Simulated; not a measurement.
Program: an electronic-structure code.

Input file:

```yaml
crystal:
  lattice:
    - [7.67918, 0.0, 0.0]
    - [0.0, 15.358359, 0.0]
    - [0.0, 0.0, 18.614362]
  atoms:
    - { symbol: H, position: [0.409392, 0.0, 0.053722] }
    - { symbol: H, position: [0.090608, 0.0, 0.053722] }
    - { symbol: H, position: [0.909392, 0.0, 0.053722] }
    - { symbol: H, position: [0.590608, 0.0, 0.053722] }
    - { symbol: H, position: [0.409392, 0.25, 0.053722] }
    - { symbol: H, position: [0.090608, 0.25, 0.053722] }
    - { symbol: H, position: [0.909392, 0.25, 0.053722] }
    - { symbol: H, position: [0.590608, 0.25, 0.053722] }
    - { symbol: H, position: [0.409392, 0.5, 0.053722] }
    - { symbol: H, position: [0.090608, 0.5, 0.053722] }
    - { symbol: H, position: [0.909392, 0.5, 0.053722] }
    - { symbol: H, position: [0.590608, 0.5, 0.053722] }
    - { symbol: H, position: [0.409392, 0.75, 0.053722] }
    - { symbol: H, position: [0.090608, 0.75, 0.053722] }
    - { symbol: H, position: [0.909392, 0.75, 0.053722] }
    - { symbol: H, position: [0.590608, 0.75, 0.053722] }
    - { symbol: Si, position: [0.25, 0.0, 0.1002183] }
    - { symbol: Si, position: [0.75, 0.0, 0.1002183] }
    - { symbol: Si, position: [0.25, 0.25, 0.1002183] }
    - { symbol: Si, position: [0.75, 0.25, 0.1002183] }
    - { symbol: Si, position: [0.25, 0.5, 0.1002183] }
    - { symbol: Si, position: [0.75, 0.5, 0.1002183] }
    - { symbol: Si, position: [0.25, 0.75, 0.1002183] }
    - { symbol: Si, position: [0.75, 0.75, 0.1002183] }
    - { symbol: Si, position: [0.24965681, 0.12499912, 0.16958048] }
    - { symbol: Si, position: [0.75061398, 0.1250148, 0.16955728] }
    - { symbol: Si, position: [0.24940281, 0.3751707, 0.17423942] }
    - { symbol: Si, position: [0.75045065, 0.3751745, 0.17422751] }
    - { symbol: Si, position: [0.24940671, 0.62496792, 0.16820069] }
    - { symbol: Si, position: [0.75010825, 0.62496342, 0.16821212] }
    - { symbol: Si, position: [0.24982825, 0.87465138, 0.17374365] }
    - { symbol: Si, position: [0.75007512, 0.87469146, 0.17379558] }
    - { symbol: Si, position: [0.00014121, 0.12676837, 0.23955793] }
    - { symbol: Si, position: [0.50018161, 0.12591468, 0.23854571] }
    - { symbol: Si, position: [-9.497e-05, 0.37605538, 0.24886966] }
    - { symbol: Si, position: [0.49991656, 0.37622515, 0.24796589] }
    - { symbol: Si, position: [-0.00025764, 0.62409482, 0.23750326] }
    - { symbol: Si, position: [0.49970215, 0.624547, 0.2369309] }
    - { symbol: Si, position: [1.725e-05, 0.87153354, 0.24742646] }
    - { symbol: Si, position: [0.49984704, 0.87143156, 0.24714252] }
    - { symbol: Si, position: [0.00049319, 0.00149223, 0.31390508] }
    - { symbol: Si, position: [0.49936279, 0.00122164, 0.31354118] }
    - { symbol: Si, position: [4.293e-05, 0.24640819, 0.31661088] }
    - { symbol: Si, position: [0.5000363, 0.24596209, 0.31450822] }
    - { symbol: Si, position: [-0.00028496, 0.50627064, 0.31644185] }
    - { symbol: Si, position: [0.49969793, 0.50656989, 0.31523485] }
    - { symbol: Si, position: [-0.0002066, 0.74222287, 0.3157563] }
    - { symbol: Si, position: [0.49974276, 0.74231542, 0.31558005] }
    - { symbol: Si, position: [0.25041198, 0.05479604, 0.36346183] }
    - { symbol: Si, position: [0.74945351, 0.05501104, 0.36211159] }
    - { symbol: Si, position: [0.25166668, 0.20670862, 0.37776232] }
    - { symbol: Si, position: [0.74847305, 0.20664771, 0.37772227] }
    - { symbol: Si, position: [0.25047797, 0.54674083, 0.37954541] }
    - { symbol: Si, position: [0.74886114, 0.5467711, 0.37949782] }
    - { symbol: Si, position: [0.24998247, 0.70242909, 0.37943495] }
    - { symbol: Si, position: [0.74950806, 0.70245838, 0.37940767] }
    - { symbol: H, position: [0.25734609, 0.23272231, 0.45529736] }
    - { symbol: H, position: [0.74291933, 0.23190709, 0.45543846] }
    - { symbol: H, position: [0.25396951, 0.51401628, 0.45553621] }
    - { symbol: H, position: [0.74492153, 0.51417166, 0.45549407] }
    - { symbol: H, position: [0.25031174, 0.73649235, 0.45508336] }
    - { symbol: H, position: [0.74922819, 0.7364976, 0.45506304] }
    - { symbol: W, position: [9.051e-05, 0.36952929, 0.53947231] }
    - { symbol: F, position: [-0.00445517, 0.37197667, 0.43917847] }
    - { symbol: F, position: [-0.23925929, 0.36822695, 0.5392239] }
    - { symbol: F, position: [0.0024618, 0.24935714, 0.53777426] }
    - { symbol: F, position: [0.2392558, 0.37097441, 0.53530783] }
    - { symbol: F, position: [-0.00249332, 0.48963903, 0.5404998] }
    - { symbol: F, position: [0.00498399, 0.36793241, 0.63819065] }
total_charge: 12
basis:
  ecutwfc: 420.0
kpoints:
  mp_grid: { grid: [2, 1, 1] }
hamiltonian:
  xc: lda
  pseudopotentials: { kind: paw, paw: { folder: soft_1 } }
scf:
  occupations: { method: gaussian, width: 0.02 }
  lower_state_search: "off"
  max_iter: 58
neb:
  images: 3
  f_tol: 0.05
  max_iterations: 8
  order_check: false
  constraints:
    - { sites: [0, 1, 2, 3, 4, 5, 6, 7, 8, 9, 10, 11, 12, 13, 14, 15, 16, 17, 18, 19, 20, 21, 22, 23] }
  final_atoms:
    - { symbol: H, position: [0.40939201, 0.0, 0.05372196] }
    - { symbol: H, position: [0.09060797, 0.0, 0.05372196] }
    - { symbol: H, position: [0.90939198, 0.0, 0.05372196] }
    - { symbol: H, position: [0.59060795, 0.0, 0.05372196] }
    - { symbol: H, position: [0.40939201, 0.25, 0.05372196] }
    - { symbol: H, position: [0.09060797, 0.25, 0.05372196] }
    - { symbol: H, position: [0.90939198, 0.25, 0.05372196] }
    - { symbol: H, position: [0.59060795, 0.25, 0.05372196] }
    - { symbol: H, position: [0.40939201, 0.50000001, 0.05372196] }
    - { symbol: H, position: [0.09060797, 0.50000001, 0.05372196] }
    - { symbol: H, position: [0.90939198, 0.50000001, 0.05372196] }
    - { symbol: H, position: [0.59060795, 0.50000001, 0.05372196] }
    - { symbol: H, position: [0.40939201, 0.75000001, 0.05372196] }
    - { symbol: H, position: [0.09060797, 0.75000001, 0.05372196] }
    - { symbol: H, position: [0.90939198, 0.75000001, 0.05372196] }
    - { symbol: H, position: [0.59060795, 0.75000001, 0.05372196] }
    - { symbol: Si, position: [0.24999999, 0.0, 0.10021832] }
    - { symbol: Si, position: [0.74999997, 0.0, 0.10021832] }
    - { symbol: Si, position: [0.24999999, 0.25, 0.10021832] }
    - { symbol: Si, position: [0.74999997, 0.25, 0.10021832] }
    - { symbol: Si, position: [0.24999999, 0.50000001, 0.10021832] }
    - { symbol: Si, position: [0.74999997, 0.50000001, 0.10021832] }
    - { symbol: Si, position: [0.24999999, 0.75000001, 0.10021832] }
    - { symbol: Si, position: [0.74999997, 0.75000001, 0.10021832] }
    - { symbol: Si, position: [0.24730397, 0.12483838, 0.1696732] }
    - { symbol: Si, position: [0.74885513, 0.12488718, 0.16969594] }
    - { symbol: Si, position: [0.24431446, 0.37478093, 0.17394432] }
    - { symbol: Si, position: [0.74192114, 0.37533573, 0.17500554] }
    - { symbol: Si, position: [0.27259604, 0.62312095, 0.17047064] }
    - { symbol: Si, position: [0.76390435, 0.62659271, 0.16557606] }
    - { symbol: Si, position: [0.24576541, 0.87493362, 0.17306213] }
    - { symbol: Si, position: [0.74651569, 0.87484984, 0.17384362] }
    - { symbol: Si, position: [-0.00199941, 0.12571804, 0.2394017] }
    - { symbol: Si, position: [0.49780875, 0.12367603, 0.23803109] }
    - { symbol: Si, position: [-0.00700558, 0.37385626, 0.24705907] }
    - { symbol: Si, position: [0.48917449, 0.37232473, 0.2504179] }
    - { symbol: Si, position: [0.01370506, 0.62541433, 0.2335619] }
    - { symbol: Si, position: [0.52799622, 0.6262555, 0.24181758] }
    - { symbol: Si, position: [-0.00336652, 0.87200414, 0.24686277] }
    - { symbol: Si, position: [0.4939041, 0.87471527, 0.24624206] }
    - { symbol: Si, position: [-0.00124491, 0.00110808, 0.31369873] }
    - { symbol: Si, position: [0.49236214, 0.00192155, 0.31398587] }
    - { symbol: Si, position: [-0.00443032, 0.24529602, 0.31632241] }
    - { symbol: Si, position: [0.49533803, 0.24150657, 0.31474702] }
    - { symbol: Si, position: [-0.02791354, 0.50665804, 0.30852471] }
    - { symbol: Si, position: [0.46327261, 0.46599008, 0.35243656] }
    - { symbol: Si, position: [-0.00505551, 0.74172591, 0.31374908] }
    - { symbol: Si, position: [0.492859, 0.7475769, 0.31477792] }
    - { symbol: Si, position: [0.24501959, 0.05421522, 0.36583847] }
    - { symbol: Si, position: [0.74603307, 0.05532902, 0.35864065] }
    - { symbol: Si, position: [0.2459263, 0.20606179, 0.37841746] }
    - { symbol: Si, position: [0.74547023, 0.20554088, 0.37802438] }
    - { symbol: Si, position: [0.20860253, 0.54613338, 0.38254284] }
    - { symbol: Si, position: [0.69317734, 0.5588918, 0.34060146] }
    - { symbol: Si, position: [0.24363363, 0.70101789, 0.37736242] }
    - { symbol: Si, position: [0.73977762, 0.70492663, 0.37701676] }
    - { symbol: H, position: [0.24881892, 0.234733, 0.45539011] }
    - { symbol: H, position: [0.74101572, 0.22870502, 0.45621006] }
    - { symbol: H, position: [0.18520417, 0.52208417, 0.46046417] }
    - { symbol: H, position: [0.73499267, 0.50962522, 0.44166948] }
    - { symbol: H, position: [0.24746088, 0.73366585, 0.45343707] }
    - { symbol: H, position: [0.75384462, 0.72190998, 0.45622429] }
    - { symbol: W, position: [-0.22436655, 0.44187711, 0.51446822] }
    - { symbol: F, position: [-0.50551682, 0.40090616, 0.42184642] }
    - { symbol: F, position: [-0.42976492, 0.4874096, 0.5477629] }
    - { symbol: F, position: [-0.32916994, 0.33812745, 0.53958264] }
    - { symbol: F, position: [-0.14598841, 0.38261563, 0.43373506] }
    - { symbol: F, position: [-0.13796529, 0.54697027, 0.54662777] }
    - { symbol: F, position: [-0.01709177, 0.40550151, 0.55437159] }
```

Launched with:

```bash
$ dft run input.yaml --threads 4 --pin off --max-ram 10240MiB --backend cpu --events-out ev --progress --plain --runs-dir out
```

Question: What happens when this is run?

Answer: The calculation stopped without meeting its thresholds.

```
[...]
Error: did not converge after 58 iterations: dr2 = 2.70e-2 (threshold 1.00e-7), under the density mixer `msr1`, which `scf.mixing.algorithm: auto` chose by the deck's other keys (type `scf.mixing.algorithm: msr1` to keep it); raise `scf.max_iter`, which need not help a stalled SCF, or adjust the mixing (`scf.mixing`) or, under a smearing, its width (`scf.occupations.width`, in either direction: another width is another result) — the other mixer that `auto` picks from is left to try …
```

Run time: the LDA path search behind this (69 atoms in its input) lasted 52 s of wall time on 4 threads of Arm Neoverse V2, with a peak memory of 3.8 GiB. The host was shared, and the program was a development build.
